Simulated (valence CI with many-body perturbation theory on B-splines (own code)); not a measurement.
## Energy levels of Lv85+

Level of theory: configuration interaction combined with many-body perturbation theory (CI+MBPT): three valence electrons over a frozen Dirac-Fock core [Ar] 3d10, a basis of 11 s, 11 p, 10 d, 8 f, 5 g, 2 h functions for each j, with the one-electron correlation potential Σ1 (screened to all orders), the two-electron term Σ2, the three-electron term Σ3, Breit, model QED; selected single and double excitations, second order for the rest, scaled by the run's own slope (own B-spline code, finite nucleus).

No measured spectrum was set against this ion. As an estimate, large intervals hold to a few tenths of a per cent, small ones and those within an open d or f shell to about a per cent. The list stops below the first excitations out of the core. The start configuration was taken from a lighter ion of the sequence.

Levels 1 to 45 of 73, with energies above the lowest level, (4s^2 4p1/2) J=1/2. "Leading %" is the weight of the configuration and term that name the level; weights of strongly mixed levels are sums over their largest components and can fall short, so below about 35 % the name and the second component can differ from the true leading terms, or belong to a minority configuration. In the jj column 3d3/2^4 stands for four electrons in 3d with j = 3/2. Lifetimes count E1, E2, E3, M1 and M2 decay at the calculated energies, and are blank where another channel may lead or the interval is too uncertain; long ones can be off by a factor of two.

```tsv
No.	Configuration	Term	J	E (× 10³ cm⁻¹)	Leading %	g	Lifetime	Leading jj
1	4s2 4p	2P°	1/2	0.00	100	0.641		4s^2 4p1/2 (100 %)
2	4s 4p2	4P	1/2	1772.0	46	2.009	8.13 ps	4s 4p1/2^2 (100 %)
3	4s2 4p	2P°	3/2	9641.1	100	1.318	45.0 ps	4s^2 4p3/2 (100 %)
4	4s 4p2	4P	3/2	11185	86	1.602	1.31 ps	4s 4p1/2 4p3/2 (100 %)
5	4s 4p2	2D	5/2	11323	65	1.318	17.8 ps	4s 4p1/2 4p3/2 (100 %)
6	4s 4p2	2D	3/2	11485	54	1.021	30.6 fs	4s 4p1/2 4p3/2 (96 %)
7	4s 4p2	2P	1/2	11510	67	1.308	18.5 fs	4s 4p1/2 4p3/2 (100 %)
8	4s2 4d	2D	3/2	12263	95	0.792	15.0 fs	4s^2 4d3/2 (95 %)
9	4p3	2P°	3/2	13253	47	1.304	44.6 fs	4p1/2^2 4p3/2 (94 %)
10	4s 4p 4d	4F°	3/2	13673	75	0.514	453 fs	4s 4p1/2 4d3/2 (98 %)
11	4s 4p 4d	2F°	5/2	13811	37	1.002	6.39 ps	4s 4p1/2 4d3/2 (100 %)
12	4s2 4d	2D	5/2	13894	99	1.186	346 fs	4s^2 4d5/2 (99 %)
13	4s 4p 4d	4D°	1/2	14008	52	0.425	16.2 fs	4s 4p1/2 4d3/2 (100 %)
14	4s 4p 4d	2P°	3/2	14050	33	1.220	13.0 fs	4s 4p1/2 4d3/2 (96 %)
15	4s 4p 4d	4P°	5/2	15451	38	1.346	357 fs	4s 4p1/2 4d5/2 (100 %)
16	4s 4p 4d	2F°	7/2	15567	42	1.223	400 fs	4s 4p1/2 4d5/2 (99 %)
17	4s 4p 4d	2F°	5/2	15651	49	1.034	364 fs	4s 4p1/2 4d5/2 (99 %)
18	4s 4p 4d	2P°	3/2	15671	40	1.122	239 fs	4s 4p1/2 4d5/2 (99 %)
19	4p2 4d	2D	3/2	15697	44	0.780	2.16 ps	4p1/2^2 4d3/2 (99 %)
20	4s2 4f	2F°	5/2	16484	99	0.843	546 fs	4s^2 4f5/2 (99 %)
21	4s2 4f	2F°	7/2	17028	99	1.130	1.14 ps	4s^2 4f7/2 (99 %)
22	4p2 4d	2D	5/2	17459	37	1.182	365 fs	4p1/2^2 4d5/2 (97 %)
23	4s 4p 4f	4G	5/2	18014	67	0.691	493 fs	4s 4p1/2 4f5/2 (99 %)
24	4s 4p 4f	2G	7/2	18137	37	0.983	533 fs	4s 4p1/2 4f5/2 (99 %)
25	4s 4p 4f	2D	5/2	18210	31	1.057	518 fs	4s 4p1/2 4f5/2 (99 %)
26	4s 4p 4f	4F	3/2	18215	46	0.650	435 fs	4s 4p1/2 4f5/2 (100 %)
27	4s 4p 4f	4D	7/2	18590	39	1.219	1.24 ps	4s 4p1/2 4f7/2 (100 %)
28	4s 4p 4f	2G	9/2	18713	42	1.172	1.34 ps	4s 4p1/2 4f7/2 (100 %)
29	4s 4p 4f	2G	7/2	18750	43	1.046	1.15 ps	4s 4p1/2 4f7/2 (99 %)
30	4s 4p 4f	2D	5/2	18774	42	1.067	919 fs	4s 4p1/2 4f7/2 (97 %)
31	4p2 4f	2F°	5/2	20016	42	0.841	434 fs	4p1/2^2 4f5/2 (100 %)
32	4p2 4f	2F°	7/2	20595	38	1.129	964 fs	4p1/2^2 4f7/2 (100 %)
33	4s 4p2	4P	5/2	20897	65	1.445	74.9 fs	4s 4p3/2^2 (100 %)
34	4s 4p2	2S	1/2	21146	67	1.962	25.7 fs	4s 4p3/2^2 (100 %)
35	4s 4p2	2P	3/2	21184	57	1.186	12.5 fs	4s 4p3/2^2 (100 %)
36	4p3	4S°	3/2	22814	55	1.447	13.7 fs	4p1/2 4p3/2^2 (98 %)
37	4p3	2D°	5/2	22835	93	1.179	19.4 fs	4p1/2 4p3/2^2 (93 %)
38	4p3	2P°	1/2	22959	95	0.649	16.7 fs	4p1/2 4p3/2^2 (95 %)
39	4s 4p 4d	4D°	3/2	23449	45	1.255	19.7 fs	4s 4p3/2 4d3/2 (100 %)
40	4s 4p 4d	4P°	1/2	23455	82	2.175	22.2 fs	4s 4p3/2 4d3/2 (100 %)
41	4s 4p 4d	4D°	5/2	23461	41	1.209	16.8 fs	4s 4p3/2 4d3/2 (96 %)
42	4s 4p 4d	2F°	7/2	23522	47	1.197	21.9 fs	4s 4p3/2 4d3/2 (99 %)
43	4s 4p 4d	2D°	3/2	23701	58	0.982	10.0 fs	4s 4p3/2 4d3/2 (98 %)
44	4s 4p 4d	2F°	5/2	23747	63	0.953	8.93 fs	4s 4p3/2 4d3/2 (97 %)
45	4s 4p 4d	2P°	1/2	23777	70	0.580	8.75 fs	4s 4p3/2 4d3/2 (96 %)
```

The ionisation energy to 4s2 1S_0 of the next ion comes out as 8659 eV. All 73 levels together are meant to be complete up to 27606 × 10³ cm⁻¹.

Cost: the calculation behind this took 1.9 min on one thread of Arm Neoverse N1. The host was shared with other jobs, which can slow a run.
